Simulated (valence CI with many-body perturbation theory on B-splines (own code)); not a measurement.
## Questions on Lv¹⁰³⁺

Level of theory: configuration interaction combined with many-body perturbation theory (CI+MBPT): three valence electrons over a frozen Dirac-Fock core [Ne], a basis of 9 s, 9 p, 8 d, 6 f, 3 g, 1 h functions for each j, with the one-electron correlation potential Σ1 (screened to all orders), the two-electron term Σ2, the three-electron term Σ3, Breit, model QED; selected single and double excitations, second order for the rest, scaled by the run's own slope (own B-spline code, finite nucleus).

No measured spectrum was set against this ion. As an estimate, large intervals hold to a few tenths of a per cent, small ones and those within an open d or f shell to about a per cent. The start configuration was taken from a lighter ion of the sequence.

Levels are named by their leading jj configuration (3d3/2^4 stands for four electrons in 3d with j = 3/2), which in mixed levels can hold well under half, so a name can repeat and another be missing.

Rates and lifetimes use the calculated energies. Strong lines usually hold to 10 to 20 %, long lifetimes can be off by a factor of two.

**Question.** What is the ground level?

**Answer.** (3s^2 3p1/2) J=1/2, composition 100 % 3s2 3p 2P°, g = 0.607.

**Question.** What is the ionisation energy?

**Answer.** 21684 eV.

**Question.** Where does the other parity begin?

**Answer.** At (3s 3p1/2^2) J=1/2, 328.7 eV.

**Question.** What are the static dipole polarisabilities of the lowest levels?

**Answer.** (3s^2 3p1/2) J=1/2 0.000221 bohr³, of which the core gives 5.28e-06.

**Question.** Among levels below 8518.8 eV, which E1 lines absorb most strongly from the ground level?

**Answer.** to (3s^2 3d3/2) J=3/2 at 0.2990 nm, f = 1.15; to (3s 3p1/2 3p3/2) J=1/2 at 0.3042 nm, f = 0.426; to (3s 3p1/2 3p3/2) J=3/2 at 0.3061 nm, f = 0.167.

**Question.** How well does LS coupling describe the low levels?

**Answer.** Among the lowest 20 levels the leading LS term, summed over configurations, holds 60 % on average. For single configurations the figures are 57 % in LS and 94 % in jj coupling. Terms mix most in the J = 3/2 level at 4474.6 eV, where the leading one holds 37 %.

Cost: the calculation behind this took 26 s of wall time on one thread of Arm Neoverse N1. The host was shared, so the time is rough.
